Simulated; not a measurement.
Results of a calculation; reference values are marked as such.
Rn3+, 83 electrons, occupied as [Hg] 6p3.

Level of theory: non-relativistic Kohn-Sham, PBE, spin-unpolarised, spherical densities, point nucleus; relativity is left out, which matters for an element this heavy (a radial shooting solver on a logarithmic mesh with Libxc functionals).

Energy parts (hartree):
| part | energy |
|---|---|
| total | -21868.3223 |
| kinetic | 21863.6021 |
| electron-nucleus | -51879.2688 |
| Hartree | 8537.5490 |
| exchange-correlation | -390.2046 |

Orbitals (lengths in bohr, moments of r in powers of bohr; <r^-3> diverges for s and p1/2; r(90%) holds 90 % of the orbital's charge):
orbital  occ.  eigenvalue (hartree)       <r^4>  r(90%)  <r^-3>
1s          2             -3207.957   4.305e-07  0.0313       -
2s          2             -547.9863  0.00006820   0.113       -
2p          6             -528.7907  0.00004246   0.100   22770
3s          2             -134.5639    0.002248   0.269       -
3p          6             -125.3267    0.001966   0.261    5069
3d         10             -108.0800    0.001277   0.235   914.2
4s          2             -32.41062     0.04627   0.570       -
4p          6             -28.26881     0.04856   0.579    1256
4d         10             -20.58875     0.05330   0.594   204.7
4f         14             -10.07365     0.06501   0.624   49.49
5s          2              -7.01711      0.9614    1.22       -
5p          6              -5.53175       1.238    1.30   263.1
5d         10              -3.02444       2.510    1.55   32.84
5f          0              -0.63041       57.67    3.43   1.993
6s          2              -1.63361       26.68    2.80       -
6p          3              -1.25113       43.76    3.17   39.75
7s          0              -0.61846       472.1    5.71       -

The highest occupied level is 6p at -34.045 eV. For comparison, the ionisation energy in NIST's Atomic Spectra Database is 37 eV (theoretical). In exact Kohn-Sham theory the highest level is minus the ionisation energy, but local and semilocal functionals leave it too shallow, through self-interaction and a potential that decays too fast; potentials with the right tail come closer. The electron density at the nucleus is 4.58e+05 e/bohr^3. The density falls to 0.001 e/bohr^3 at r = 3.88 bohr.

Beside tabulated values, note that spin-unpolarised runs miss the spin-polarisation part of the exchange energy of open shells.

The run behind this took 0.18 s (wall time) on one thread (processor not recorded).
